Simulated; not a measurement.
The cobalt ion Co12+, 15 electrons, occupied as [Ne] 3s1 3p3 4s1 (not the ground configuration). Calculated with a radial shooting solver on a logarithmic mesh with Libxc functionals: Dirac Kohn-Sham, B86b exchange with PBE correlation, spin-unpolarised, spherical densities, finite nucleus; open shells fill j = l - 1/2 first; Fermi nuclear charge, rms radius 3.7875 fm.

Radial electron density D(r) = 4 pi r^2 rho(r):

```
   r/bohr * D(r) (the largest magnitude, 35.9, reaches the edge; | marks zero)
 0.003444 |  *
 0.004378 |   *
  0.00561 |      *
 0.007132 |         *
  0.00914 |             *
  0.01171 |                   *
  0.01489 |                          *
  0.01908 |                                  *
  0.02445 |                                          *
  0.03108 |                                               *
  0.03983 |                                                 *
  0.05104 |                                               *
  0.06489 |                                          *
  0.08315 |                                      *
   0.1057 |                                         *
   0.1355 |                                                *
   0.1736 |                                                      *
   0.2207 |                                                 *
   0.2828 |                                 *
   0.3624 |                  *
   0.4606 |            *
   0.5903 |            *
   0.7564 |        *
   0.9616 |    *
    1.232 | *
    1.567 |*
    2.007 *
    2.572 *
     3.27 *
```

D(r) has 2 maxima, at r = 0.0392, 0.176 bohr, and minima at 0.0859 bohr, inside which lie 2.13 electrons.

Run time: the calculation behind this needed 0.06 s of wall time on one thread (processor not recorded).
